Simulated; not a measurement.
`C[SiH](O)[SeH]` + CH₄ → `C[SeH]` + `C[SiH2]O` at 400 K and 1 bar (formal exchange of groups at the Se–Si bond).

Program: an electronic-structure code. Geometries: PBE0-D4/def2-TZVP. ΔE: electronic, gas phase. CCSD(T)/CBS is the MP2 limit (def2-TZVPP, def2-QZVPP) plus CCSD(T) − MP2 in def2-TZVPP, frozen cores. This one scheme is used for every species. For Se outer-core shells are correlated without core-valence functions, which leaves a few kJ/mol of doubt a bond. Scalar relativity is left out up to krypton. One conformer a species, not always the lowest.

```json
{"species": "`C[SiH](O)[SeH]`", "CCSD(T)/CBS energy (Eh)": "-2806.71510", "H − E (kJ/mol)": "213.1", "S (J/(mol·K))": "384.9"}
{"species": "CH₄", "CCSD(T)/CBS energy (Eh)": "-40.46206", "H − E (kJ/mol)": "131.3", "S (J/(mol·K))": "197.2"}
{"species": "`C[SeH]`", "CCSD(T)/CBS energy (Eh)": "-2441.15625", "H − E (kJ/mol)": "135.4", "S (J/(mol·K))": "284.5"}
{"species": "`C[SiH2]O`", "CCSD(T)/CBS energy (Eh)": "-405.96945", "H − E (kJ/mol)": "203.1", "S (J/(mol·K))": "323.7"}
```

H − E and S are ideal-gas, rigid-rotor, harmonic terms from PBE0-D4/def2-TZVP, for one conformer and one mirror image of each species. 1 Eh = 2625.50 kJ/mol, R = 8.31446 J/(mol·K).

Task: By hand: ΔE, ΔH, ΔS and ΔG.

Result: ΔE = (-2441.15625) + (-405.96945) − (-2806.71510) − (-40.46206) = 0.05146 Eh = 135.1 kJ/mol. Δ(H − E) = 135.4 + 203.1 − 213.1 − 131.3 = -5.9, so ΔH = 129.2 kJ/mol. ΔS = 284.5 + 323.7 − 384.9 − 197.2 = 26.1 J/(mol·K). ΔG = 129.2 − 400 × (26.1)/1000 = 118.8 kJ/mol.

Task: By hand: the equilibrium constant, and the temperature at which ΔG would vanish if ΔH and ΔS stayed fixed.

Result: log₁₀ K = −ΔG/(RT ln 10) = -15.5. ΔG = 0 at ΔH/ΔS = 4950 K, far beyond where these terms or the molecules hold.

ΔH outweighs TΔS. A doubt of 5 kJ/mol in ΔE shifts log₁₀ K by 0.7 here. Other conformers and mirror images would add mixing entropy, several J/(mol·K) or more a flexible species. These are equilibria of isolated gas molecules and say nothing of rates. Largest T1 diagnostic: 0.010 (customary marks: 0.02 for closed shells, 0.045 for open ones).

Wall times of runs on species here (5 to 10 atoms): PBE0-D4/def2-TZVPP single point (4 runs), 0.25 to 2.6 s each on 2 to 4 threads; CCSD(T)/def2-QZVPP single point (2 runs), 4.8 to 12 s each on 2 threads, plus one NVIDIA H100 GPU for one of the runs; MP2/def2-QZVPP single point (2 runs), 9.5 to 12 s each on 2 to 4 threads; PBE0-D4/def2-TZVP relaxation (4 runs), 0.85 to 23 s each on 2 to 4 threads; CCSD(T)/def2-TZVPP single point (4 runs), 0.55 to 56 s each on 2 to 4 threads; PBE0-D4/def2-TZVP vibrational analysis (4 runs), 1.7 s to 2.1 min each on 2 to 4 threads. The processor was Intel Xeon 6975P-C (where recorded). Some hosts and some GPUs were shared, and the program was a development build.
